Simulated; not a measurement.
One start relaxed at several levels (unnamed code in def2-TZVP with def2 ECPs; no orbitals frozen; the program runs unrestricted): RuH2, multiplicity 3.

```xyz
3

Ru    -0.0203     0.0023    -0.3025
H      1.7214    -0.0338     0.1134
H     -1.7011     0.0315     0.1891
```
Charge 0, spin multiplicity 3.

CCSD(T) started from a stationary point reached with PBE0/def2-TZVP with def2 ECPs. Bonds are judged by distance (1.2 times the sum of covalent radii, 1.32 for bridging hydrogen, 1.5 where pieces are held stiffly; atoms across a flat four-ring of two O, N, S or halogen bridges, and doubly bridged s-block atoms, are not joined).

The multiplicity alone is fixed; the levels may sit in different spatial states.

```
level         first stationary point  lowering from it (kcal/mol)        final structure  point group  Ru–H bonds (Å)  lowest mode (cm⁻¹)  rough cost (core-s, shared machine)
------------  ----------------------  ---------------------------  ---------------------  -----------  --------------  ------------------  -----------------------------------
PBE                          minimum                          0.0  same bonds, bent, 99°          C2v           1.575                 696                                   50
r2SCAN                       minimum                          0.0  same bonds, bent, 99°          C2v           1.568                 723                                   90
B3LYP (VWN5)                 minimum                          0.0  same bonds, bent, 99°          C2v           1.581                 699                                   60
PBE0                         minimum                          0.0  same bonds, bent, 97°          C2v           1.570                 718                                   50
CCSD(T)                      minimum                          0.0  same bonds, bent, 97°          C2v             ___                 ___       300 (from a pre-relaxed start)
```

Q: Estimate the withheld CCSD(T) entries.

A: 
- CCSD(T), Ru–H bonds (Å): 1.571
- CCSD(T), lowest mode (cm⁻¹): 692

No other multiplicity that converged ends lower. Spin–orbit coupling is left out, which matters for heavy atoms.
PBE, B3LYP (VWN5): At the end point <S²> = 2.01.
r2SCAN, PBE0: At the end point <S²> = 2.02.
CCSD(T): <S²> of the reference determinant is 2.11 against 2.00 for a pure state.
CCSD(T): Frozen orbitals beyond the core potentials: 0.
